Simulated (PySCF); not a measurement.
# Excitation energy of Rn+ by level of theory

Rn+ [Xe] 4f14 5d10 6s2 6p5 (2P) → Rn+ [Xe] 4f14 5d10 6s1 6p6 (2S), as a difference of total energies. All numbers are calculated (PySCF 2.14, the spin-free X2C one-electron Hamiltonian (Gaussian nucleus), in x2c-QZVPPall). The calculations carry no spin-orbit coupling.

```csv
method,excitation energy (eV)
UHF,17.183
PW91,14.734
revPBE,14.724
```
